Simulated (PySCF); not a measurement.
# Structure revision by computed shifts

A compound C₇H₈O₂ gives the data below (simulated from a calculation) and was assigned the structure `C#CC(=O)OC1CCC1`.

¹³C{¹H} NMR (computed): δ 169.6 (C), 86.8 (C), 79.0 (CH), 74.6 (CH2), 33.1 (CH2), 32.9 (CH2), 28.2 (CH).

¹H NMR (500 MHz, computed): δ 4.66 (m, 1H), 4.22 (m, 1H), 2.63 (m, 1H), 2.57 (m, 1H), 2.46 (m, 1H), 2.13 (m, 1H), 1.77 (m, 1H), 1.61 (d, 1H).

- shieldings: GIAO PBE0/pcSseg-1
- structure optimised with GFN2-xTB
- run in PySCF 2.14.0 with density-fitted response routines
- relativity neglected, one conformer, no solvent model

δ = σ(ref) − σ, references computed at the same level: TMS for ¹H and ¹³C.

Question: Compare with the shifts computed for the proposed structure, pairing carbons in order of shift.

Answer: Atoms are numbered as in `[CH:1]#[C:2][C:3](=[O:4])[O:5][CH:6]1[CH2:7][CH2:8][CH2:9]1` (H(Xn): hydrogen on atom n).

```tsv
atom	computed for proposal	given list	difference
C3	157.2	169.6	-12.4
C1	82.3	86.8	-4.5
C2	79.9	79.0	+0.9
C6	65.7	74.6	-8.9
C7	31.4	33.1	-1.7
C9	31.4	32.9	-1.5
C8	12.6	28.2	-15.6
```

The rms difference is 8.5 ppm and the largest -15.6 ppm at C8 (sp3 CH2 in a ring). The proposal also would give 6 carbon signals, not 7. The carbon types in order of shift don't match either: C, CH, C, CH, CH2, CH2, CH2 for the proposal against C, C, CH, CH2, CH2, CH2, CH in the data. The proposal doesn't fit.

Question: Which isomer fits?

Answer: SMILES C#C[C@H]1CCC(=O)OC1.

1. Carbon types of the structure: 2 × C, 2 × CH, 3 × CH2, which accounts for all hydrogens.
2. δC 169.6: ester carbonyl carbon; it is a carbonyl in resonance with an O or N lone pair, the region of acids, esters and amides.
3. δC 86.8: alkyne carbon; the triple bond shields along its axis, which puts it between sp3 and sp2 carbons.
4. δC 79.0: terminal alkyne carbon; the triple bond shields along its axis, which puts it between sp3 and sp2 carbons.
5. δC 74.6: sp3 CH2 bonded to O; the inductive effect lowers its shielding.

Other isomers checked: O=C(O)[C@@]12CC=C[C@@H]1C2 (rms 33.3 ppm); OCc1ccc(O)cc1 (rms 59.6 ppm).

The shifts were computed for this structure.

Shifts are as computed. Against solution values, carbons near 30 ppm lie about +3 ppm off and those near 130 ppm about +5 ppm. Of 1211 compounds with measured shifts, 218 miss one by over three times the rms of a fit or turn the order of signals round; such compounds aren't used in these exercises. Multiplicities follow the n + 1 count of equivalent neighbours, as no J values were calculated; m marks all less simple cases, F and P coupling included.

Cost: 4 timed runs behind this (PBE0/pcSseg-1 NMR shielding; inputs of 17 atoms) took 28 to 78 s of wall time each, on one thread of Arm Neoverse V1 or Intel Xeon Platinum 8488C (where recorded). Some hosts were shared, so the times are rough.
